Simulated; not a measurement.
The gradient vanishes at this geometry of ZnH2.

```xyz
3

Zn     0.0983     0.0669     0.9684
H      0.1092    -0.9436    -0.4374
H     -0.2074     0.8766    -0.5311
```
Charge 0, spin multiplicity 3.

Question: Minimum or saddle, according to B3LYP (VWN5)/def2-TZVP, unrestricted?

Answer: Minimum. Vibrational wavenumbers (cm⁻¹): 626, 992, 1166. At this level the state lies 71.2 kcal/mol above the end found at multiplicity 1. At this point <S²> = 2.01.
